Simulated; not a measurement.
Reactions of CH₇GaN₂, SMILES `[CH3][Ga]([NH2])[NH2]`.

Calculated with an electronic-structure code (gas phase, PBE0-D4/def2-TZVP geometries, no zero-point term in ΔE). CCSD(T)/CBS is the MP2 limit (def2-TZVPP, def2-QZVPP) plus CCSD(T) − MP2 in def2-TZVPP, frozen cores. This one scheme is used for every species. DFT in def2-TZVPP. Triplets are unrestricted, without spin–orbit coupling. Elements past krypton have def2 core potentials. For Br, Ga, Hf, Te outer-core shells are correlated without core-valence functions, which leaves a few kJ/mol of doubt a bond. Scalar relativity is left out up to krypton. Each species was taken in one conformer, which may not be the lowest.

```csv
reaction,CCSD/CBS(def2) (kJ/mol),PBE-D4 (kJ/mol),r2SCAN-D4 (kJ/mol),MP2/CBS(def2) (kJ/mol)
`[CH3][Ga]([NH2])[NH2]` + HBr → `[NH2][Ga]([NH2])[Br]` + CH₄,-145,-143,-151,-147
`[CH3][Ga]([NH2])[NH2]` + `CF` → `[CH3][Ga]([NH2])[CH2]F` + NH₃,67,53,61,69
`[CH3][Ga]([NH2])[NH2]` → `[CH2]` (triplet) + `[NH2][GaH][NH2]`,461,473,445,488
`[CH3][Ga]([NH2])[NH2]` + `C[SiH2][TeH]` → `[NH2][GaH][NH2]` + `CC[SiH2][TeH]`,45,40,43,47
`[CH3][Ga]([NH2])[NH2]` + H₂S → `[NH2][Ga]([NH2])[SH]` + CH₄,-97,-100,-105,-100
`[CH3][Ga]([NH2])[NH2]` + `[CH3][Al]([F])[SH]` → `[NH2][Ga]([NH2])[SH]` + `[CH3][Al]([CH3])[F]`,24,19,19,25
`[CH3][Ga]([NH2])[NH2]` + `BrC(Br)Br` → `[NH2][Ga]([NH2])[Br]` + `CC(Br)Br`,-195,-181,-196,-189
`[CH3][Ga]([NH2])[NH2]` + H₂O → `[CH3][Ga]([NH2])[OH]` + NH₃,-22,-29,-31,-22
`[CH3][Ga]([NH2])[NH2]` + `[OH][Hf]([F])([F])[F]` → `[CH3][Ga]([NH2])[OH]` + `[NH2][Hf]([F])([F])[F]`,47,38,41,47
`[CH3][Ga]([NH2])[NH2]` + `O[Si](F)(F)F` → `[NH2][Ga]([NH2])[OH]` + `C[Si](F)(F)F`,40,28,34,39
```

Task: Give the CCSD(T)/CBS values in the same order. (Estimate.)

Result: The calculation gave: -143, 65, 472, 45, -97, 24, -190, -23, 46, 39 kJ/mol.

Largest T1 diagnostic: 0.016, for `[OH][Hf]([F])([F])[F]`.

Wall times of runs on species here (2 to 12 atoms): PBE-D4/def2-TZVPP single point (24 runs), 0.2 to 2.9 s each; r2SCAN-D4/def2-TZVPP single point (24 runs), 0.45 to 6 s each; PBE0-D4/def2-TZVP relaxation (24 runs), 0.6 to 74 s each; PBE0-D4/def2-TZVP vibrational analysis (22 runs), 0.8 s to 2.5 min each. They ran on 2 to 4 threads of various AMD EPYC, Arm Neoverse and Intel Xeon processors (where recorded). Some hosts were shared with other jobs. The program was a development build.
